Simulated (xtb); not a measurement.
xtb input:

```bash
xtb mol.xyz --gfn 2 --ohess tight --chrg 1 --uhf 1
```
mol.xyz:
```
2

Li     0.00061349     0.01610793    -1.64698540
Na    -0.00447383    -0.01883159     1.67309953
```

### Question
What final total energy does it print?

### Answer
-0.11117 Eh (GFN2-xTB).
